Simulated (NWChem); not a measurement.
CH4AlF3O; SMILES of its parts CO.[F][Al]([F])[F]

```xyz
10

Al    -0.0665     0.6232    -0.0902
F      1.4779     1.0883    -0.5133
F     -0.8098     1.4621     1.1287
F     -1.0488     0.0306    -1.2958
C     -0.1005    -2.3080     0.1983
O      0.5249    -1.0763     0.6616
H      0.0606    -2.4355    -0.8734
H     -1.1642    -2.1969     0.3991
H      0.3100    -3.1418     0.7702
H      1.4883    -1.0984     0.5170
```
Atoms are numbered in this order, from 1.

Results from NWChem. Medium grid unless said otherwise, to which SCAN and Minnesota functionals are sensitive. Structure relaxed at the B3LYP/6-31G* (spherical d) level.

**Question.** Order these by “highest occupied level (eV)”, lowest first: KT2/def2-SVP; LC-wPBE (HJS exchange hole, range parameter 0.4 per bohr)/def2-SVP; MN15-L/def2-SVP; CAM-B3LYP/def2-SVP; B3LYP/def2-SVP.

**Answer.** LC-wPBE (HJS exchange hole, range parameter 0.4 per bohr)/def2-SVP (-12.97), CAM-B3LYP/def2-SVP (-11.65), B3LYP/def2-SVP (-9.78), MN15-L/def2-SVP (-8.98), KT2/def2-SVP (-8.18)
